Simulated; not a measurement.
C2H6F2Ge can be A, `C[C](F)(F)[GeH3]`, or B, `[CH3][Ge]([CH3])([F])[F]`.

Gas-phase electronic energies from the program, PBE0-D4/def2-TZVP geometries. CBS: MP2 limit from def2 TZ/QZ plus the TZ coupled-cluster correction, frozen cores. DFT in def2-TZVPP. B3LYP here is the variant with VWN-RPA as its local correlation; programs differ in this. For Ge outer-core shells are correlated without core-valence functions, which leaves a few kJ/mol of doubt a bond. Scalar relativity is left out up to krypton.

A:

```xyz
11

C    -0.3490    1.2691    0.6390
C    -0.6623   -0.0843    0.0716
F    -1.5925    0.0562   -0.9267
F    -1.2649   -0.8447    1.0413
Ge    0.8904   -1.1173   -0.6596
H     0.3548    1.1759    1.4672
H    -1.2716    1.7276    1.0028
H     0.0885    1.9071   -0.1299
H     1.9082   -1.3301    0.4700
H     0.3706   -2.4595   -1.1834
H     1.5278   -0.2998   -1.7922
```

B:

Z-matrix (Å, degrees):
```
C
Ge 1 1.926
H 1 1.091 2 110.2
H 1 1.090 2 109.0 3 -119.7
H 1 1.091 2 110.2 3 120.6
C 2 1.926 1 121.3 3 -60.3
F 2 1.737 1 107.6 3 64.1
F 2 1.737 1 107.6 3 175.3
H 6 1.090 2 109.0 1 179.9
H 6 1.091 2 110.2 1 -60.4
H 6 1.091 2 110.2 1 60.2
```

Which is lower in electronic energy at CCSD(T)/CBS, and by how much? (Estimate.)

Computed: B, by 338.9 kJ/mol.

Give E(B) − E(A) in kJ/mol with r2SCAN-D4, PBE-D4, HF/def2-TZVPP, ωB97M-V, CCSD/def2-TZVPP, B3LYP, MP2/def2-TZVPP. (An estimate is asked.)

The program gave: r2SCAN-D4 -325.8, PBE-D4 -310.2, HF/def2-TZVPP -340.5, ωB97M-V -325.5, CCSD/def2-TZVPP -339.1, B3LYP -325.3, MP2/def2-TZVPP -358.4. None reverses the order clearly.

Largest T1 diagnostic: 0.012.

From PBE to PBE0 (25 % exact exchange), in def2-TZVPP and without D4, E(B) − E(A) moves by −9.0 kJ/mol.

Wall-clock times of runs on species here (11 atoms): PBE-D4/def2-TZVPP single point (2 runs), 1.8 to 2.8 s each; PBE0-D4/def2-TZVPP single point (2 runs), 2.2 to 3.6 s each; B97M-V/def2-TZVPP single point, 5.5 s; wB97M-V/def2-TZVPP single point (2 runs), 7.5 to 13 s each; PBE0-D4/def2-TZVP vibrational analysis, 2.1 min; CCSD(T)/def2-TZVPP single point (2 runs), 2.7 to 5.4 min each. They ran on 4 threads of Arm Neoverse V2 or Intel Xeon Platinum 8488C. The hosts were shared with other jobs. The program was a development build.
